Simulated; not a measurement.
Reactions of `OB(F)O[SiH3]`.

Program: an electronic-structure code. Geometries: PBE0-D4/def2-TZVP. ΔE: electronic, gas phase. CCSD(T)/CBS adds triple-zeta CCSD(T) − MP2 to the extrapolated MP2 energy (def2 sets, frozen cores). This one scheme is used for every species. DFT in def2-TZVPP. def2 core potentials past Kr. For Ge, Sn outer-core shells are correlated without core-valence functions, which leaves a few kJ/mol of doubt a bond. Scalar relativity is left out up to krypton. Each species was taken in one conformer, which may not be the lowest.

```tsv
reaction	CCSD(T)/CBS(def2) (kJ/mol)
`OB(F)O[SiH3]` + `C=C(S)Cl` → `C=C(Cl)S[SiH3]` + `OB(O)F`	33
`OB(F)O[SiH3]` + `[SiH3][SiH3]` → `OB(F)[SiH2][SiH3]` + `O[SiH3]`	146
`OB(F)O[SiH3]` → `OB(O)[SiH2]F`	?
`OB(F)O[SiH3]` + HCl → `OB(Cl)O[SiH3]` + H–F	?
`OB(F)O[SiH3]` + `BC` → `BCB(O)F` + `O[SiH3]`	112
`OB(F)O[SiH3]` + CH₄ → `CB(F)O[SiH3]` + H₂O	120
`OB(F)O[SiH3]` → `OB(O)F` + `[SiH2]`	?
`OB(F)O[SiH3]` + `[OH][GeH2][SiH3]` → `[SiH3][O][GeH2][SiH3]` + `OB(O)F`	-16
`OB(F)O[SiH3]` + HCl → `FB(Cl)O[SiH3]` + H₂O	49
`OB(F)O[SiH3]` + `C[S][Sn][OH]` → `C[S][Sn][O][SiH3]` + `OB(O)F`	-21
```

Fill in the missing values. (Best estimate.)

The calculation gave: `OB(F)O[SiH3]` → `OB(O)[SiH2]F`: +128.2 kJ/mol; `OB(F)O[SiH3]` + HCl → `OB(Cl)O[SiH3]` + H–F: +53.4 kJ/mol; `OB(F)O[SiH3]` → `OB(O)F` + `[SiH2]`: +324.1 kJ/mol.

Largest T1 diagnostic: 0.016, for `C[S][Sn][OH]`.

Wall-clock times of runs on species here (2 to 12 atoms): PBE0-D4/def2-TZVPP single point (22 runs), 0.15 to 8 s each on 2 to 4 threads, plus one NVIDIA H100 GPU for one of the runs; PBE0-D4/def2-TZVP vibrational analysis (18 runs), 0.8 s to 4.2 min each on 2 to 4 threads. They ran on various AMD EPYC, Arm Neoverse and Intel Xeon processors (where recorded). Some hosts and some GPUs were shared with other jobs. The program was a development build.
